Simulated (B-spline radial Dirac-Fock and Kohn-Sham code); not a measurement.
# Po⁶⁸⁺: scattering cross sections and density moments

System: Po⁶⁸⁺, configuration [Ne] 3s2 3p4.

Calculated with an atomic code on a B-spline grid, using configuration-average Dirac-Fock orbitals.

| Item | Value |
| --- | --- |
| Sum of ⟨r⟩ | 1.446 bohr |
| Sum of ⟨r²⟩ | 0.2048 bohr² |
| Sum of ⟨1/r⟩ | 456.71 per bohr |
| Langevin diamagnetic susceptibility | -0.162 × 10⁻⁶ cm³/mol |
| Lamb shielding (α²/3)Σ⟨1/r⟩ | 8107 ppm |

Coherent scattering is the Thomson cross section weighted by f₀², without anomalous dispersion; incoherent scattering is Klein-Nishina weighted by S. The Lamb formula is the non-relativistic shielding expression. Electron correlation is left out. A dash stands where the photon energy is too low for the approximation behind that column; near and below the binding energies the other columns are rough too.

```
hν (keV)  coherent (b)  incoherent (b)  incoherent per electron (b)
       1         170.2               –                            –
       5         167.7               –                            –
      20         136.6               –                            –
      30         109.9               –                            –
      50         70.69           3.198                        0.200
     100         31.61           4.512                        0.282
     200         10.94           4.938                        0.309
    1000        0.6161           3.245                        0.203
```

Incoherent scattering overtakes coherent scattering between 200 and 1000 keV.
